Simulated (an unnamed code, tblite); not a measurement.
Removing and adding an electron: Cu(C2H4)F (C2H4CuF). Total charge 0; singlet. Geometry: B3LYP-D4/def2-SVP. The unnamed code, gas phase; energy differences of separate SCF runs; the oxidised species was run as a doublet alone; the reduced species was run as a doublet alone.

Cartesian coordinates in Å:
```
Cu -1.1145 -0.2166 -0.5923
C 0.8711 0.1995 -0.3147
C 0.2582 0.0203 0.9040
H 1.4158 -0.6165 -0.8013
H 1.0251 1.2009 -0.7305
H -0.0956 0.8731 1.4931
H 0.2952 -0.9436 1.4225
F -2.6552 -0.5169 -1.3808
```

The xTB rows come from tblite.

```json
{"level": "GFN1-xTB", "−HOMO (eV)": "10.91", "vertical IE (eV)": "14.14", "−LUMO (eV)": "8.45", "vertical EA (eV)": "5.08", "HOMO–LUMO gap (eV)": "2.46", "IE − EA (eV)": "9.06", "remarks": "–"}
{"level": "GFN2-xTB", "−HOMO (eV)": "10.15", "vertical IE (eV)": "14.32", "−LUMO (eV)": "7.48", "vertical EA (eV)": "3.87", "HOMO–LUMO gap (eV)": "2.67", "IE − EA (eV)": "10.44", "remarks": "–"}
{"level": "PBE0-D4/def2-TZVP", "−HOMO (eV)": "7.60", "vertical IE (eV)": "9.71", "−LUMO (eV)": "1.91", "vertical EA (eV)": "–", "HOMO–LUMO gap (eV)": "5.69", "IE − EA (eV)": "–", "remarks": "–"}
{"level": "PBE0-D4/def2-TZVPD", "−HOMO (eV)": "7.63", "vertical IE (eV)": "–", "−LUMO (eV)": "1.95", "vertical EA (eV)": "0.01", "HOMO–LUMO gap (eV)": "5.68", "IE − EA (eV)": "–", "remarks": "HOMO above zero (-1 doublet)"}
```

(1) Estimate the rows for PBE-D4/def2-TZVP, PBE-D4/def2-TZVPD, r2SCAN-D4/def2-TZVP, r2SCAN-D4/def2-TZVPD.

## Answers

(1) 
```csv
level,−HOMO (eV),vertical IE (eV),−LUMO (eV),vertical EA (eV),HOMO–LUMO gap (eV),IE − EA (eV),remarks
PBE-D4/def2-TZVP,5.99,9.92,2.82,–,3.17,–,–
PBE-D4/def2-TZVPD,6.05,–,2.86,0.00,3.19,–,HOMO above zero (-1 doublet)
r2SCAN-D4/def2-TZVP,6.19,9.79,2.68,–,3.51,–,–
r2SCAN-D4/def2-TZVPD,6.21,–,2.70,-0.03,3.50,–,HOMO above zero (-1 doublet)
```

   A HOMO above zero means that the electron is unbound at that level or that self-interaction error raises the level; the energy of removing that electron tells which. Raw xTB energy differences between charge states are shifted by several eV; the methods need an empirical correction for them. A negative affinity means that the extra electron isn't bound; its size then hangs on the basis.

Time and hardware: timed runs behind this (inputs of 8 atoms), on Arm Neoverse V1. Of these: PBE-D4/def2-TZVPD single point in the unnamed code (2 runs), 3.9 to 8 s each on 2 threads; PBE0-D4/def2-TZVP single point in the unnamed code (2 runs), 5.5 to 19 s each on 2 threads; r2SCAN-D4/def2-TZVP single point in the unnamed code (2 runs), 6 s to 1.7 min each on 2 threads. The times give a sense of scale, and aren't a controlled comparison. The hosts were shared with other jobs. The unnamed code was a development build.
